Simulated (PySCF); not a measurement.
PySCF was given this input:
```python
from pyscf import gto, scf, mp

mol = gto.M(
    atom='''
C     2.564400   -0.115400    0.114200
C     1.111700    0.178400   -0.205300
S     0.050900   -0.281000    1.213400
C    -1.548000    0.389800    0.648000
C    -2.162300   -0.410700   -0.485000
H     2.881500    0.448900    0.987600
H     3.192800    0.158000   -0.730700
H     2.696800   -1.173800    0.323600
H     0.957400    1.242400   -0.393600
H     0.783400   -0.397600   -1.071000
H    -1.387600    1.431100    0.364500
H    -2.183000    0.356600    1.532800
H    -2.263900   -1.453500   -0.194800
H    -1.546500   -0.357100   -1.379800
H    -3.147600   -0.015900   -0.724100
''',
    basis='6-31g*',
    charge=0,
    spin=2,
    verbose=4,
)

mf = scf.UHF(mol)
mf = mf.density_fit(auxbasis='def2-universal-jkfit')
mf.kernel()

pt = mp.MP2(mf)
pt.kernel()
print('E(MP2) = %.10f' % pt.e_tot)
```

Task: What does this run give for the number of basis functions, total energy, nuclear repulsion energy, SCF-reference <S^2>, SCF-reference dipole moment?

Result: 
The number of basis functions comes out as 94 and the total energy is -555.257560 Ha. The nuclear repulsion energy is 236.3296 Eh and the SCF-reference <S^2> is 2.018. The SCF-reference dipole moment comes out as 1.87 D.

The molecule is diethyl sulfide, whose ground state is a closed-shell singlet. With spin=2 the run treats a triplet, an excited state, so the energy and dipole moment aren't those of the ground state. The SCF solution isn't shown to be the lowest triplet either.
